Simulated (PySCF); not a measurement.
## One molecule, a ladder of functionals, a line

Molecule: SMILES [SiH3]SCCC=C, C$_{4}$H$_{10}$SSi.

Atom-mapped SMILES (the numbers label the heavy atoms): `[CH2:1]=[CH:2][CH2:3][CH2:4][S:5][SiH3:6]`. Each H is labelled by its parent atom. Ha(C1) is cis to C3; Hb(C1) is trans to C3.

GIAO shieldings (ppm, equivalent atoms averaged) in PySCF 2.14 on the PBE0-D3(BJ)/def2-SVP geometry, basis pcSseg-1, gas phase, non-relativistic:

```tsv
functional	exact exchange (%)	σ(C3)	σ(C4)	σ(S5)	σ(Si6)
BLYP	0	134.3	140.8	621.5	375.1
BP86	0	139.8	146.7	643.7	384.0
PBE	0	140.1	147.0	646.9	386.0
PBE0	25	146.9	154.0	677.2	400.6
mPW1PW91	25	146.2	153.3	673.6	398.3
BHandHLYP	50	147.6	154.8	681.1	405.8
HF	100	158.6	166.1	733.0	439.4
```

Task: Fit each shielding as a line in the percentage of exact exchange.

Result: σ(C3) = 139.1 + 0.20 x (rms 2.4 ppm); σ(C4) = 145.9 + 0.21 x (rms 2.5 ppm); σ(S5) = 641.5 + 0.93 x (rms 10.1 ppm); σ(Si6) = 382.4 + 0.56 x (rms 4.0 ppm). The functionals also differ in their semilocal parts, which the line can't hold; Hartree–Fock has no correlation at all.

Task: What does the line predict for B3LYP (20 %), and what does the run give?

Result: σ(C3): 143.1 predicted, 140.3 computed; σ(C4): 150.1 predicted, 147.1 computed; σ(S5): 660.1 predicted, 647.8 computed; σ(Si6): 393.6 predicted, 387.2 computed ppm.

Wall-clock times with 16 atoms in the input: HF/pcSseg-1 NMR shielding, 6.9 s; PBE0/pcSseg-1 NMR shielding, 17 s; mPW1PW91/pcSseg-1 NMR shielding, 17 s; B3LYP/pcSseg-1 NMR shielding, 17 s; BHandHLYP/pcSseg-1 NMR shielding, 20 s; BLYP/pcSseg-1 NMR shielding, 21 s; BP86/pcSseg-1 NMR shielding, 21 s. They ran on one thread (processor not recorded). Each time covers all that its run computed.
